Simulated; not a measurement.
The numbers below are computed, except where a source is named.
Mt, configuration [Rn] 5f14 6d7 7s1.75 7d0.25 (fractional occupations, a model configuration). Code: a radial shooting solver on a logarithmic mesh with Libxc functionals. Model: scalar-relativistic Kohn-Sham, exchange-only LDA, spin-unpolarised, spherical densities, point nucleus.

Local quantities along the radius. ELF = 1/(1 + alpha^2) is the electron localisation function; alpha = (tau - tau_W)/tau_unif compares the Pauli kinetic energy density with that of the uniform gas; r v_xc is r times the local exchange-correlation potential (hartree bohr). tau is taken from the large components.

r (bohr)     ELF    alpha    r v_xc
0.0005596  1.000  0.01150   -0.1117
0.0008282  1.000  0.01514   -0.1461
0.001226   1.000  0.02103   -0.1891
0.0018     0.999  0.03125   -0.2401
0.002663   0.997  0.05210   -0.3000
0.00391    0.990  0.09918   -0.3622
0.005787   0.950   0.2298   -0.4212
0.008564   0.723   0.6190   -0.4678
0.01257    0.364    1.322   -0.5145
0.01861    0.443    1.121   -0.6165
0.02732    0.731   0.6071   -0.7673
0.04043    0.641   0.7486   -0.8672
0.05983    0.350    1.364   -0.9343
0.08784    0.662   0.7142    -1.140
0.13       0.477    1.047    -1.203
0.1909     0.508   0.9846    -1.332
0.2825     0.642   0.7471    -1.434
0.418      0.338    1.400    -1.293
0.6137     0.635   0.7584    -1.435
0.9083     0.452    1.102    -1.291
1.333      0.509   0.9822    -1.139
1.973      0.416    1.185   -0.9519
2.921      0.369    1.307   -0.7479
4.288      0.136    2.523   -0.4758
6.346      0.005    14.20   -0.2061
9.316      0.000    642.5  -0.07759
13.79      0.000    62.40   -0.1277
20.41      0.002    20.90   -0.2202
29.96      0.007    12.20   -0.2882
44.34      0.002    20.20   -0.2239
65.09      0.000    144.3  -0.08378

On this mesh the ELF has minima near r = 0.015, 0.060, 0.16, 0.42, 0.91 bohr, which separate the shells, and maxima near 0.033 (0.75), 0.11 (0.68), 0.23 (0.70), 0.61 (0.63), 1.3 (0.51).

Self-consistent cycle (total energy in hartree, residual of the potential): 1: -43668.21023, 2e+01; 2: -43672.80889, 1e+01; 3: -43670.24928, 2e+00; 4: -43669.14958, 2e-01; 5: -43669.13564, 1e-02; 6: -43669.13767, 5e-03; 7: -43669.13852, 4e-03; 8: -43669.13865, 2e-03; 9: -43669.13865, 3e-04; 10: -43669.13865, 4e-04; 11: -43669.13865, 5e-05; 12: -43669.13865, 7e-07; 13: -43669.13865, 8e-07; 14: -43669.13865, 3e-07; 15: -43669.13865, 4e-08; 16: -43669.13865, 3e-08; 17: -43669.13865, 1e-09.

Run time: the calculation behind this took 0.25 s (wall time) on one thread of Arm Neoverse V2. The host was shared with other jobs, which can slow a run.
